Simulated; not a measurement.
Results of a calculation; reference values are marked as such.
Task: The roentgenium ion Rg30+ is in [Xe] 4f14 5d10 5f(5/2: 3, 7/2: 0). Level of theory: Dirac Kohn-Sham, BLYP, spin-unpolarised, spherical densities, finite nucleus; Fermi nuclear charge, rms radius of each element as measured or else 0.836 A^(1/3) + 0.57 fm (a radial shooting solver on a logarithmic mesh with Libxc functionals). Sub-shells are occupied by j as written (lower j first in brackets). One electron is removed from 5d3/2, 5p3/2, 5d5/2, 5f5/2 in turn, with full relaxation. Which removal costs least, and what does each cost?

Result: 5f5/2 827.27 eV; 5d5/2 1022.2 eV; 5d3/2 1057.0 eV; 5p3/2 1216.1 eV. The 5f5/2 electron leaves first.

Timing: 5 timed runs behind this needed 0.21 to 0.23 s of wall time each (median 0.22 s), on one thread (processor not recorded).
